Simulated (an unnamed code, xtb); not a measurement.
One start relaxed at several levels (xtb for GFN2-xTB, else the unnamed code in def2-TZVP; the unnamed code runs restricted): C2H9NSi (intended: SMILES CNC[SiH3]), bond C3-H10 stretched by 0.9 A.

```xyz
13

C     -1.1106     1.2770    -0.3801
N      0.1168     0.7464    -0.9785
C      0.9926     0.1257     0.0260
Si     0.4280    -1.6028     0.5224
H     -1.7110     1.7817    -1.1659
H     -0.8691     2.0297     0.4009
H     -1.7264     0.4635     0.0587
H     -0.1397     0.0416    -1.7090
H      2.0103     0.0300    -0.4064
H      1.1475     1.2812     1.6654
H      1.4305    -2.1992     1.4173
H      0.2908    -2.4393    -0.6791
H     -0.8596    -1.5355     1.2284
```
Charge 0, spin multiplicity 1.

Bonds are judged by distance (1.2 times the sum of covalent radii, 1.32 for bridging hydrogen, 1.5 where pieces are held stiffly; atoms across a flat four-ring of two O, N, S or halogen bridges, and doubly bridged s-block atoms, are not joined).

```csv
level,first stationary point,lowering from it (kcal/mol),final structure,point group,C–N bonds (Å),C–Si bonds (Å),C–H bonds (Å),lowest mode (cm⁻¹),"rough cost (core-s, shared machine)"
GFN2-xTB,minimum,0.0,same bonds,C1,1.445 to 1.456,1.920,1.089 to 1.101,79,-
PBE,minimum,0.0,same bonds,C1,1.459 to 1.468,1.918,1.099 to 1.110,58,400
B3LYP (VWN5),minimum,0.0,same bonds,C1,[?],[?],[?],67,700
```

Q: Estimate the withheld B3LYP (VWN5) entries.

A: 
- B3LYP (VWN5), C–N bonds (Å): 1.456 to 1.467
- B3LYP (VWN5), C–Si bonds (Å): 1.909
- B3LYP (VWN5), C–H bonds (Å): 1.091 to 1.101

GFN2-xTB: Another start of this set ends 27.0 kcal/mol lower at this level (CCN[SiH3]; C1).
PBE: Another start of this set ends 21.0 kcal/mol lower at this level (CCN[SiH3]; C1).
B3LYP (VWN5): Another start of this set ends 23.4 kcal/mol lower at this level (CCN[SiH3]; C1).
